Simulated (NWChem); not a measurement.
System: CH6BF2N; SMILES of its parts FB(C)F.N

Here is an NWChem input.

```
start job
memory heap 200 mb stack 900 mb global 1100 mb
geometry units angstroms noautoz
  B      0.166966    -0.107820     0.000000
  F      0.869559     0.214642     1.149071
  F      0.869559     0.214642    -1.149071
  C     -0.529882    -1.545689     0.000000
  H      0.252887    -2.321416     0.000000
  H     -1.152348    -1.725021    -0.892796
  H     -1.152348    -1.725021     0.892796
  N     -1.045587     1.068758     0.000000
  H     -1.633932     0.995157    -0.829962
  H     -0.597270     1.986923     0.000000
  H     -1.633932     0.995157     0.829962
end
basis spherical
  * library 6-31g*
end
dft
  xc kt2
  iterations 150
  mulliken
end
task dft energy
```

Excerpt of the output:

```
             Northwest Computational Chemistry Package (NWChem) 7.3.0
             --------------------------------------------------------

 CS  symmetry detected

                             Geometry "geometry" -> ""
                             -------------------------

 Output coordinates in angstroms (scale by  1.889725989 to convert to a.u.)

  No.       Tag          Charge          X              Y              Z
 ---- ---------------- ---------- -------------- -------------- --------------
    1 B                    5.0000     0.16358386    -0.10424980     0.00000000
    2 F                    9.0000     0.87134294     0.20670960     1.14907100
    3 F                    9.0000     0.87134294     0.20670960    -1.14907100
    4 C                    6.0000    -0.55662393    -1.53056153     0.00000000
    5 H                    1.0000     0.21338838    -2.31895276     0.00000000
    6 H                    1.0000    -1.18193213    -1.69971689    -0.89279600
    7 H                    1.0000    -1.18193213    -1.69971689     0.89279600
    8 N                    7.0000    -1.02961716     1.09194913     0.00000000
    9 H                    1.0000    -1.61908437     1.02795418    -0.82996200
   10 H                    1.0000    -0.56638399     2.00267968     0.00000000
   11 H                    1.0000    -1.61908437     1.02795418     0.82996200

 Effective nuclear repulsion energy (a.u.)     188.9116952071

      Symmetry information
      --------------------

 Group name             Cs
 Group number              2
 Group order               2
 No. of unique centers     8

                                 NWChem DFT Module
                                 -----------------

 Summary of "ao basis" -> "ao basis" (spherical)
 ------------------------------------------------------------------------------
       Tag                 Description            Shells   Functions and Types
 ---------------- ------------------------------  ------  ---------------------
 B                           6-31g*                  6       14   3s2p1d
 F                           6-31g*                  6       14   3s2p1d
 C                           6-31g*                  6       14   3s2p1d
 H                           6-31g*                  2        2   2s
 N                           6-31g*                  6       14   3s2p1d

      Symmetry analysis of basis
      --------------------------

        a'         52
        a"         30

            General Information
            -------------------
          SCF calculation type: DFT
          Wavefunction type:  closed shell.
          No. of atoms     :    11
          No. of electrons :    42
           Alpha electrons :    21
            Beta electrons :    21
          Charge           :     0
          Spin multiplicity:     1
          Use of symmetry is: on ; symmetry adaption is: on
          Maximum number of iterations: 150
          AO basis - number of functions:    82
                     number of shells:    42
          Convergence on energy requested:  1.00D-06
          Convergence on density requested:  1.00D-05
          Convergence on gradient requested:  5.00D-04

              XC Information
              --------------
                          KT2 Method XC Functional
                        Slater Exchange Functional  1.072 local
                           KT1 gradient correction  1.000 non-local
            Perdew 1991 LDA Correlation Functional  0.577 local

             Grid Information
             ----------------
          Grid used for XC integration:  medium
          Radial quadrature: Mura-Knowles
          Angular quadrature: Lebedev.
          Tag              B.-S. Rad. Rad. Pts. Rad. Cut. Ang. Pts.
          ---              ---------- --------- --------- ---------
          B                   0.85       49           7.0       434
          F                   0.50       49           9.0       434
          C                   0.70       49          10.0       434
          H                   0.35       45          11.0       434
          N                   0.65       49          10.0       434
          Grid pruning is: on
          Number of quadrature shells:   376
          Spatial weights used:  Erf1

      Superposition of Atomic Density Guess
      -------------------------------------

 Sum of atomic energies:        -318.21414017

      Non-variational initial energy
      ------------------------------

 Total energy =    -320.293444
 1-e energy   =    -813.311686
 2-e energy   =     304.106547
 HOMO         =      -0.369907
 LUMO         =       0.108961

      Symmetry analysis of molecular orbitals - initial
      -------------------------------------------------

  Numbering of irreducible representations:

     1 a'          2 a"

  Orbital symmetries:

     1 a'          2 a"          3 a'          4 a'          5 a'
     6 a'          7 a"          8 a'          9 a'         10 a'
    11 a"         12 a'         13 a'         14 a"         15 a'
    16 a"         17 a"         18 a'         19 a"         20 a'
    21 a'         22 a'         23 a'         24 a"         25 a'
    26 a'         27 a"         28 a'         29 a"         30 a'
    31 a'

     ---------------------------------------------
      Total Density - Mulliken Population Analysis
     ---------------------------------------------

    Atom       Charge   Shell Charges
 -----------   ------   -------------------------------------------------------
    1 B    5     3.90   2.00  0.52  0.96  0.13  0.17  0.13
    2 F    9     9.57   2.00  0.95  3.48  1.00  2.13  0.01
    3 F    9     9.57   2.00  0.95  3.48  1.00  2.13  0.01
    4 C    6     7.03   2.00  0.73  2.14  0.72  1.43  0.02
    5 H    1     0.76   0.46  0.31
    6 H    1     0.76   0.46  0.30
    7 H    1     0.76   0.46  0.30
    8 N    7     7.97   2.00  0.80  2.52  0.83  1.80  0.02
    9 H    1     0.56   0.40  0.15
   10 H    1     0.56   0.40  0.16
   11 H    1     0.56   0.40  0.15

   convergence    iter        energy       DeltaE   RMS-Dens  Diis-err
 ---------------- ----- ----------------- --------- --------- ---------
 d= 0,ls=0.0,diis     1   -325.6275272436 -5.15D+02  2.23D-02  5.53D-01
 d= 0,ls=0.0,diis     2   -325.5944095405  3.31D-02  1.03D-02  1.42D+00
 d= 0,ls=0.0,diis     3   -325.7159623820 -1.22D-01  1.18D-03  1.54D-02
 d= 0,ls=0.0,diis     4   -325.7169428756 -9.80D-04  5.59D-04  4.25D-03
 d= 0,ls=0.0,diis     5   -325.7174177931 -4.75D-04  1.21D-04  2.24D-04
  Resetting Diis
 d= 0,ls=0.0,diis     6   -325.7174449887 -2.72D-05  2.35D-05  3.58D-06
 d= 0,ls=0.0,diis     7   -325.7174453321 -3.43D-07  1.58D-05  7.44D-07
 d= 0,ls=0.0,diis     8   -325.7174452218  1.10D-07  9.43D-06  1.72D-06

         Total DFT energy =     -325.717445221774
      One electron energy =     -818.732975561130
           Coulomb energy =      348.517246870877
    Exchange-Corr. energy =      -44.413411738628
 Nuclear repulsion energy =      188.911695207108

 Numeric. integr. density =       42.000023128988

                  Occupations of the irreducible representations
                  ----------------------------------------------

                     irrep           alpha         beta
                     --------     --------     --------
                     a'               14.0         14.0
                     a"                7.0          7.0

                       DFT Final Molecular Orbital Analysis
                       ------------------------------------

 Vector   19  Occ=2.000000D+00  E=-2.871462D-01  Symmetry=a"
              MO Center=  7.5D-01,  1.4D-01,  5.1D-15, r^2= 2.1D+00
   Bfn.  Coefficient  Atom+Function         Bfn.  Coefficient  Atom+Function
  ----- ------------  ---------------      ----- ------------  ---------------
    18      0.398032   2 F  py               32     -0.398032   3 F  py
    22      0.284667   2 F  py               36     -0.284667   3 F  py
    17     -0.216457   2 F  px               31      0.216457   3 F  px
    21     -0.153235   2 F  px               35      0.153235   3 F  px
    47      0.093548   4 C  pz               60     -0.086733   6 H  s

 Vector   20  Occ=2.000000D+00  E=-2.698719D-01  Symmetry=a"
              MO Center=  7.2D-01,  6.9D-02,  5.3D-15, r^2= 2.2D+00
   Bfn.  Coefficient  Atom+Function         Bfn.  Coefficient  Atom+Function
  ----- ------------  ---------------      ----- ------------  ---------------
    19      0.340459   2 F  pz               33      0.340459   3 F  pz
    17     -0.264194   2 F  px               31      0.264194   3 F  px
    23      0.231624   2 F  pz               37      0.231624   3 F  pz
    18     -0.182685   2 F  py               32      0.182685   3 F  py
    21     -0.178085   2 F  px               35      0.178085   3 F  px

 Vector   21  Occ=2.000000D+00  E=-2.308831D-01  Symmetry=a'
              MO Center= -2.9D-02, -5.5D-01,  4.2D-15, r^2= 2.5D+00
   Bfn.  Coefficient  Atom+Function         Bfn.  Coefficient  Atom+Function
  ----- ------------  ---------------      ----- ------------  ---------------
    46      0.336304   4 C  py               48      0.291721   4 C  s
    18      0.286055   2 F  py               32      0.286055   3 F  py
    50      0.278391   4 C  py                4     -0.209867   1 B  py
    68     -0.206115   8 N  s                22      0.191034   2 F  py
    36      0.191034   3 F  py               45      0.157337   4 C  px

[...]
```

Level: KT2/6-31G* (spherical d). The geometry was optimised at PBE0/def2-SVP.
